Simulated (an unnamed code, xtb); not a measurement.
# Relative energy of two isomers of C3H6BrNSi2

Structure a is `N#C/C(=C\[SiH3])[SiH2]Br`, a singlet and structure b is `N#C[Si@@H]1C[SiH2][C@@H]1Br`, a singlet. Both are isolated molecules in the gas phase, relaxed with PBE-D3(BJ)/def2-SVP; the shapes shown needn't be the lowest conformers.

a (Å):

```xyz
13

C    -0.9162   -0.1799   -1.6889
C     0.2514   -0.1175   -0.8626
C     0.4644    0.8579    0.0666
Br    3.2399   -1.3206    0.1496
N    -1.8358   -0.3167   -2.4100
Si   -0.6758    2.3065    0.4790
Si    1.4701   -1.5425   -1.2034
H     1.4119    0.7837    0.6358
H    -1.0389    2.2245    1.9368
H    -1.9075    2.2650   -0.3739
H     0.0820    3.5864    0.2529
H     1.9321   -1.4828   -2.6278
H     0.8039   -2.8552   -0.9223
```

b (Å):

```yaml
atoms:
  - { symbol: C, position_ang: [-3.1675, 1.5482, 0.1791] }
  - { symbol: C, position_ang: [-1.0450, 0.8303, -1.9236] }
  - { symbol: C, position_ang: [-0.8551, -0.4786, 0.4211] }
  - { symbol: Br, position_ang: [-1.7454, -1.3689, 1.9026] }
  - { symbol: N, position_ang: [-4.3196, 1.7162, 0.3282] }
  - { symbol: Si, position_ang: [-1.3442, 1.2957, -0.1021] }
  - { symbol: Si, position_ang: [-1.1810, -1.0148, -1.4028] }
  - { symbol: H, position_ang: [-0.6263, 2.4614, 0.5127] }
  - { symbol: H, position_ang: [-0.0179, 1.0981, -2.2485] }
  - { symbol: H, position_ang: [-1.7674, 1.2124, -2.6698] }
  - { symbol: H, position_ang: [-2.5738, -1.5436, -1.5693] }
  - { symbol: H, position_ang: [-0.1737, -1.9630, -1.9922] }
  - { symbol: H, position_ang: [0.2370, -0.5052, 0.6265] }
```

Runs give these differences E(b) − E(a): GFN2-xTB +2.036 eV; HF/STO-3G −0.596 eV (at GFN2-xTB geometries); r2SCAN-D4/def2-SVP +0.289 eV (at GFN2-xTB geometries).

Task: Estimate which is lower in electronic energy at CCSD(T)/def2-SVP + ΔMP2/def2-TZVPP, and by roughly how much.

Result: The CCSD(T)/def2-SVP + ΔMP2/def2-TZVPP calculation puts structure a lower, by 0.115 eV.

The same difference at several levels:

```csv
level,geometry,E(b) − E(a) (eV),departure from the last row (eV),"job, with rough time for the two"
GFN2-xTB,GFN2-xTB,+2.036,+1.922,optimisation
HF/STO-3G,GFN2-xTB,−0.596,−0.711,"single point, 0.6 s"
r2SCAN-D4/def2-SVP,GFN2-xTB,+0.289,+0.174,"single point, 4.7 s"
PBE-D3(BJ)/def2-SVP,PBE-D3(BJ)/def2-SVP,+0.222,+0.107,"optimisation, 56 s"
HF/def2-SVP,PBE-D3(BJ)/def2-SVP,+0.529,+0.415,part of the CCSD(T) run
MP2/def2-SVP,PBE-D3(BJ)/def2-SVP,+0.306,+0.191,part of the CCSD(T) run
CCSD(T)/def2-SVP,PBE-D3(BJ)/def2-SVP,+0.415,+0.300,single point
CCSD(T)/def2-SVP + ΔMP2/def2-TZVPP,PBE-D3(BJ)/def2-SVP,+0.115,,"single point, 1.8 min"
```

As drawn, b has 3 C–Si, 1 C–Br, 2 C–H in place of 1 C–C, 1 C=C, 1 Br–Si, 2 Si–H. Structure a has no ring, b a 4-membered ring.

HF/STO-3G puts the two in the other order. The largest departure from CCSD(T)/def2-SVP + ΔMP2/def2-TZVPP is that of GFN2-xTB, 1.922 eV. The last row adds to CCSD(T) the change of the MP2 difference between the two basis sets, here −0.300 eV, a large step that makes the value less sure.

With thermal terms from frequencies at re-optimised GFN2-xTB minima (ideal gas, soft modes damped towards free rotors, one conformer each, 298.15 K, 1 atm): on the last row, ΔE + ΔZPE = +0.231, ΔH = +0.209, ΔG = +0.274 eV.

The correlated steps freeze 23 core orbitals; the filled d shell of Br is correlated, in a basis made for valence electrons. Mirror images aren't counted in ΔG. Programs: unnamed code, xtb 6.7.1; the last row on 4 threads of Arm Neoverse V2 on a shared host.

Wall-clock times with 13 atoms in the input: unnamed code (10 runs), 0.3 to 41 s each. They ran on 4 threads of Arm Neoverse V2. Each time covers all that its run computed. The machines were shared, and the unnamed code was a development build.
